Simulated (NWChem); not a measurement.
Species: BNH$_{6}$; SMILES of its parts B.N

```xyz
8

B      0.0000     0.0000     0.9258
H      1.1609     0.2125     1.2515
H     -0.7645     0.8992     1.2515
H     -0.3965    -1.1116     1.2515
N      0.0000     0.0000    -0.7099
H      0.6142    -0.7264    -1.0797
H      0.3220     0.8951    -1.0797
H     -0.9362    -0.1687    -1.0797
```
Atoms are numbered in this order, from 1.

Results from NWChem. The geometry was optimised at PBE0/def2-SVP. Static field.

For level LDA (Slater exchange, VWN5)/def2-SVPD:

```
Item                              Value
--------------------------------  -----
isotropic polarisability (bohr³)   34.2
```

**Question.** Estimate the same quantities for level B3LYP/def2-SVPD.

**Answer.** The isotropic polarisability (bohr³) comes out as 32.4.
